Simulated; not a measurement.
Species: Cm LXXXIV. Configuration: [Ne] 3s2 3p1 (the NIST ground configuration).

All-electron calculation, scalar-relativistic Kohn-Sham, exchange-only LDA, spin-polarised, spherical densities, point nucleus; open shells are filled with parallel spins first (spin-orbit coupling, left out, can overturn this in heavy ions). Program: a radial shooting solver on a logarithmic mesh with Libxc functionals.

Energy parts (Ry):
| part | energy |
|---|---|
| total | -42859.6449 |
| kinetic | 54696.5365 |
| electron-nucleus | -100031.4629 |
| Hartree | 2869.1858 |
| exchange | -393.9043 |

Orbitals (lengths in bohr, moments of r in powers of bohr; <r^-3> diverges for s and p1/2):
orbital  occ.  eigenvalue (Ry)      <r^2>  <r^-3>       <r^4>      <r>
1s up       1        -10088.21  0.0002308       -   1.545e-07  0.01278
1s down     1        -10087.76  0.0002307       -   1.545e-07  0.01278
2s up       1        -2387.844   0.003359       -  0.00001972  0.05311
2s down     1        -2387.444   0.003358       -  0.00001970  0.05310
2p up       3        -2060.454   0.003050   58630  0.00001839  0.04993
2p down     3        -2059.964   0.003049   58630  0.00001837  0.04992
3s up       1        -968.3120    0.01915       -   0.0005405   0.1294
3s down     1        -966.7672    0.01915       -   0.0005409   0.1294
3p up       1        -874.1733    0.02003   17330   0.0006092   0.1315
3p down     0        -872.6403    0.02004   17330   0.0006100   0.1315

The highest occupied level is 3p up at -11893.7 eV. The density falls to 0.001 e/bohr^3 at r = 0.41 bohr. For comparison, the ionisation energy in NIST's Atomic Spectra Database is 12950 eV (theoretical). In exact Kohn-Sham theory the highest level is minus the ionisation energy, but local and semilocal functionals leave it too shallow, through self-interaction and a potential that decays too fast; potentials with the right tail come closer. Summed over all electrons, <r^2> = 0.08381 bohr^2, which gives a Langevin (diamagnetic) susceptibility term of -0.0664 x 10^-6 cm^3/mol.

Cost: the calculation behind this took 0.15 s of wall time on one thread (processor not recorded).
